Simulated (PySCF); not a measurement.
This PySCF input asks for the NMR shieldings of SMILES C#C[C@H]1NB[CH2][GeH2]1, C4H8BGeN; the geometry comes from GFN2-xTB.

```python
import basis_set_exchange as bse
import numpy as np
from pyscf import gto, dft
from pyscf.prop import nmr

atoms = """
C     2.985489    0.233544    0.862270
C     1.985531    0.210012    0.202429
C     0.757402    0.122557   -0.553414
N     0.138415   -1.191313   -0.396244
B    -1.111229   -1.384956    0.146838
C    -1.903945   -0.069810    0.579658
Ge   -0.667734    1.394507    0.108099
H     3.868293    0.280644    1.427073
H     0.992526    0.295117   -1.613890
H     0.737727   -1.951272   -0.685537
H    -1.538295   -2.470646    0.256944
H    -2.857561    0.021944    0.060827
H    -2.136583   -0.071819    1.644294
H    -1.106644    2.326440   -0.999374
H    -0.147806    2.263039    1.225872
"""
names = dict.fromkeys(["C", "N", "B", "Ge", "H"], "pcSseg-1")
basis = {el: gto.basis.parse(bse.get_basis(n, elements=[el], fmt="nwchem")) for el, n in names.items()}
mol = gto.M(atom=atoms, basis=basis, charge=0, verbose=0)
mf = dft.RKS(mol, xc="PBE0")
mf.grids.level = 2
mf.grids.alignment = dft.numint.BLKSIZE   # the property module wants whole blocks of grid points
mf.conv_tol = 1e-9
mf.kernel()

calc = nmr.RKS(mf)   # GIAO
C = mf.mo_coeff
Co = C[:, mf.mo_occ > 0]
resp = mf.gen_response(singlet=True, hermi=2)
def vind(x):   # induced exchange potential for any number of trial vectors
    d = np.einsum("pi,xij,qj->xpq", C, 2 * x.reshape(-1, C.shape[1], Co.shape[1]), Co, optimize=True)
    return np.einsum("xpq,pi,qj->xij", resp(d - d.transpose(0, 2, 1)), C, Co, optimize=True).ravel()
mo1, _ = nmr.rhf.solve_mo1(calc, with_cphf=vind)
sigma = calc.kernel(mo1)
for i, s in enumerate(sigma):   # ppm
    w = np.linalg.eigvalsh((s + s.T) / 2)
    print("%2d %-2s iso %8.1f  s11 %8.1f  s22 %8.1f  s33 %8.1f" % (i, mol.atom_pure_symbol(i), w.mean(), *w))
```

Q: What are the results?

A: 
```
 0 C  iso    108.0  s11     42.5  s22     50.5  s33    231.0
 1 C  iso     95.2  s11    -12.5  s22     -1.7  s33    299.9
 2 C  iso    146.0  s11    121.6  s22    139.3  s33    177.2
 3 N  iso    113.6  s11     14.2  s22    147.2  s33    179.3
 4 B  iso     59.8  s11     29.7  s22     44.0  s33    105.7
 5 C  iso    183.4  s11    173.9  s22    176.8  s33    199.4
 6 Ge iso   1423.8  s11   1287.8  s22   1421.6  s33   1562.2
 7 H  iso     29.8  s11     24.8  s22     25.1  s33     39.3
 8 H  iso     27.6  s11     24.0  s22     25.2  s33     33.6
 9 H  iso     26.7  s11     20.5  s22     26.7  s33     32.9
10 H  iso     26.6  s11     25.1  s22     26.2  s33     28.3
11 H  iso     31.1  s11     25.1  s22     28.1  s33     40.1
12 H  iso     31.0  s11     25.3  s22     28.1  s33     39.5
13 H  iso     27.1  s11     20.6  s22     21.7  s33     39.0
14 H  iso     27.3  s11     20.7  s22     22.6  s33     38.5
```

These numbers come from an equivalent density-fitted implementation of the same equations, which agrees with the script to about 0.01 ppm for H and up to a few tenths of a ppm for heavy atoms, so last digits may differ.

Relativistic effects, spin–orbit coupling among them, are left out; they matter for Ge and for the light atoms bonded to it.

Size and cost of the density-fitted run: 183 basis functions, 52 s wall time on 1 thread of an Arm Neoverse N1, shared host; peak memory 0.97 GiB.
